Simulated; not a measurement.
Results of a calculation; reference values are marked as such.
Question: Level of theory: Dirac Kohn-Sham, PBE, spin-unpolarised, spherical densities, finite nucleus; open shells fill j = l - 1/2 first; Fermi nuclear charge, rms radius of each element as measured or else 0.836 A^(1/3) + 0.57 fm (a radial shooting solver on a logarithmic mesh with Libxc functionals). Each species is in its NIST ground configuration. Rank Es4+, Pu4+, Md4+, Lr4+, Cf4+, Ac4+, Fm4+, Np4+, Th4+, U4+, Am4+, Bk4+, Cm4+, No4+, Pa4+ by Delta-SCF ionisation energy (eV), largest first.

Answer: Lr4+ 62.606, No4+ 61.368, Md4+ 60.089, Fm4+ 58.765, Th4+ 58.605, Es4+ 57.395, Cf4+ 55.975, Ac4+ 55.954, Cm4+ 54.598, Bk4+ 54.501, Am4+ 52.960, Pu4+ 51.253, Np4+ 49.470, U4+ 47.601, Pa4+ 45.629.

Timing: 30 timed runs behind this needed 0.21 to 0.26 s of wall time each (median 0.25 s), on one thread (processor not recorded).
